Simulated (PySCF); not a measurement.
Species: CBr3F.
SMILES with atom numbers: `[F:1][C:2]([Br:3])([Br:4])[Br:5]`

Method used: PySCF, PBE0-D3(BJ)/def2-SVP geometry optimisation, gas phase.

**Question.** Give the optimised bond lengths and angles.

**Answer.** 
```json
{"bond": "F1–C2", "length (pm)": "132.5"}
{"bond": "C2–Br3, C2–Br4, C2–Br5", "length (pm)": "193.5"}
```

Bonds in one row agree within 1 pm and their mean is given. A selection of angles:
```json
{"angle": "F1–C2–Br3", "degrees": "108.5"}
{"angle": "Br3–C2–Br4", "degrees": "110.4"}
```

All 3 Br–C bonds measure 1.935 Å.

Point group: C3v (every atom within 0.08 Å of its image). No frequency check.

On one thread of an Intel Xeon 6975P-C, shared host with 192 logical CPUs at a one-minute load of 79, this took 40 s of wall time and 0.54 GiB of memory at its peak. That covers the optimisation of the geometry.

---

Species: [TaS4]3- (charge -3 and singlet state).
Bonds: Ta1–S2, Ta1–S3, Ta1–S4, Ta1–S5.

Method used: PBE0-D3(BJ)/def2-SVP geometry optimisation, gas phase, def2 core potentials past Kr in PySCF 2.14.0.

Q: List the bond lengths and angles at this level.

A: 
| bond | length (Å) |
| --- | --- |
| Ta1–S2 and 3 like bonds | 2.326 |

Bonds in one row agree within 0.01 Å and their mean is given. A selection of angles:
| angle | degrees |
| --- | --- |
| S2–Ta1–S3 | 109.3 |

Ta1 (tantalum bonded to 4 S) is tetrahedral (angles from 109.1° to 109.8°).

Point group: Td (tolerance 0.08 Å). No frequency check. Whether so highly charged an anion holds all its electrons in the gas phase wasn't checked; a finite basis holds them in any case. No counter-ion or solvent screens the charge of this multiply charged ion. The geometry's basis has no diffuse functions, a weakness for an anion.

Time: 37 s wall. Hardware: one thread, x86-64 server, no GPU, on a shared host. That covers the optimisation of the geometry.

---

Cr(SH)2 (quintet state).
Bonds: Cr1–S2, Cr1–S4. Hydrogens: H3 on S2; H5 on S4.

The calculation used PBE0-D3(BJ)/def2-SVP geometry optimisation, gas phase in PySCF.

(1) Give the optimised bond lengths and angles.

## Answers

(1) 
```csv
bond,length (pm)
"Cr1–S2, Cr1–S4",227.0
"S2–H3, S4–H5",135.5
```

Bonds in one row agree within 1 pm and their mean is given. A selection of angles:
```csv
angle,degrees
S2–Cr1–S4,179.9
Cr1–S2–H3,94.2
```

Point group: C2h (every atom within 0.08 Å of its image). No frequency check. ⟨S²⟩ = 6.182 (exact for a quintet: 6.00).

The run took 12 s wall on x86-64 server, one thread (shared host). That covers the optimisation of the geometry.

Caution for open-shell metal species: one SCF solution and one stationary point were followed, and a lower state or a bent or distorted shape isn't ruled out.

---

[CuCl4]- (charge -1 and singlet state).
Bonds: Cu1–Cl2, Cu1–Cl3, Cu1–Cl4, Cu1–Cl5.

Level of theory: PBE0-D3(BJ)/def2-SVP geometry optimisation, gas phase (PySCF 2.14.0).

Task: List the bond lengths and angles at this level.

Result: 
| bond | length (pm) |
| --- | --- |
| Cu1–Cl2 and 3 like bonds | 219.7 |

Bonds in one row agree within 1 pm and their mean is given. A selection of angles:
| angle | degrees |
| --- | --- |
| Cl2–Cu1–Cl3 | 90.0 |
| Cl2–Cu1–Cl4 | 179.8 |

Cu1 (copper bonded to 4 Cl) is square planar (angles from 90.0° to 179.8°). All 4 Cl–Cu bonds measure 2.197 Å. The 5 heavy atoms lie in one plane (0.003 Å rms).

Point group: D4h (tolerance 0.08 Å). No PBE0-D3(BJ)/def2-SVP frequencies stand behind this structure, so it isn't proved a minimum. The geometry's basis has no diffuse functions, a weakness for an anion.
